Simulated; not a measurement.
Program: an electronic-structure code. Geometries: PBE0-D4/def2-TZVP. ΔE: electronic, gas phase. CCSD(T)/CBS is the MP2 limit (def2-TZVPP, def2-QZVPP) plus CCSD(T) − MP2 in def2-TZVPP, frozen cores. Functionals use def2-TZVPP. B3LYP here is the variant with VWN-RPA as its local correlation; programs differ in this. For Se outer-core shells are correlated without core-valence functions, which leaves a few kJ/mol of doubt a bond. Scalar relativity is left out up to krypton. Each species was taken in one conformer, which may not be the lowest.

Reaction (formal exchange of groups at the Si–B bond): `[SiH3]B(Cl)[SeH]` + `FCO[SiH3]` → `FCO[SiH2][SiH3]` + `ClB[SeH]`

| level | ΔE (kJ/mol) | difference from CCSD(T)/CBS |
| --- | --- | --- |
| PBE0-D4 | -10.1 | -5.8 |
| B3LYP-D4 | -7.0 | -2.7 |
| ωB97M-V | -6.2 | -1.9 |
| B2PLYP | -5.6 | -1.3 |
| r2SCAN | -9.0 | -4.7 |
| MP2/def2-TZVPP | -1.4 | 2.9 |
| CCSD/def2-TZVPP | -5.8 | -1.5 |
| HF/def2-QZVPP | -6.4 | -2.1 |
| SCS-MP2/def2-QZVPP | -1.4 | 2.9 |
| HF/CBS(def2) | -6.4 | -2.1 |
| CCSD(T)/CBS | -4.3 | 0 |

Largest T1 diagnostic among the species: 0.013.

CCSD(T)/CBS has its own doubt, a few kJ/mol and more with outer-core shells, so smaller differences from it don't rank the levels.

Wall times of runs on species here (5 to 12 atoms): PBE0-D4/def2-TZVPP single point (4 runs), 3 to 3.5 s each on 2 to 4 threads; PBE0-D4/def2-TZVP vibrational analysis (2 runs), 90 s to 2 min each on 2 threads. The processor was Arm Neoverse V1 (where recorded). Some hosts were shared, so the times are rough. The program was a development build.
